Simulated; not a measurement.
Candidate structures and what became of them. [Al(Et)2]+, drawn as C[CH2][Al+][CH2]C. Multiplicity 1 throughout.

Atoms are numbered as in this geometry, which each start damages in one way:

```xyz
15

Al    -0.0857     0.0215     0.2086
C      1.5348    -0.8018     0.9990
C      1.6172    -2.3223     0.7038
H      1.5425    -0.6404     2.0915
H      2.4367    -0.3012     0.6033
H      1.6552    -2.5228    -0.3667
H      0.7642    -2.8576     1.1205
H      2.5212    -2.7279     1.1545
C     -1.7104     0.8442    -0.5725
C     -1.4596     2.2869    -1.0839
H     -2.5114     0.8593     0.1884
H     -2.0820     0.2190    -1.4043
H     -0.7016     2.3095    -1.8664
H     -1.1381     2.9462    -0.2778
H     -2.3830     2.6873    -1.4980
```
Charge +1, spin multiplicity 1.

Method: PBE0/def2-TZVP, restricted as run.

```
                               start  first stationary point                                                  final structure  point group  ΔE (kcal/mol)
-  ---------------------------------  ----------------------  ---------------------------------------------------------------  -----------  -------------
A  positions of Al1 and C9 exchanged       very flat minimum  lost Al–C, C–C; formed Al–C, C–C (bonds: 2 Al–C, 2 C–C, 10 C–H)           C1            0.0
B      bond C2-H5 stretched by 0.9 A       very flat minimum                                                       same bonds           C2            3.9
C     all coordinates scaled by 0.88       very flat minimum                                                       same bonds           C2            3.9
D    bond C10-H15 stretched by 0.9 A       very flat minimum                                                       same bonds           C2            3.9
E     all coordinates scaled by 1.25       very flat minimum                                                       same bonds           C2            3.9
```

ΔE is the electronic energy of the final structure above the lowest one found. Bonds are judged by distance (1.2 times the sum of covalent radii, 1.32 for bridging hydrogen, 1.5 where pieces are held stiffly; atoms across a flat four-ring of two O, N, S or halogen bridges, and doubly bridged s-block atoms, are not joined). A few starts can't show that the lowest structure is among them.
